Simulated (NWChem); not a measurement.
```csv
,SMILES,formula,geometry optimised at
A,O([Si](F)(F)F)C,CH3F3OSi,B3LYP/6-31G* (spherical d)
B,F[Si](O)(CF)F,CH3F3OSi,B3LYP/6-31G* (spherical d)
C,[N]([AlH2])(C)C,C2H8AlN,B3LYP/6-31G* (spherical d)
D,OC[Si](F)(F)F,CH3F3OSi,B3LYP/6-31G* (spherical d)
```

### Question
Rank by dipole moment, lowest first, as NWChem gives it at B3LYP/def2-TZVP. Flexible species stand in one conformer each, which need not be the lowest.

### Answer
C (1.01 D), D (1.86 D), B (2.15 D), A (2.47 D)
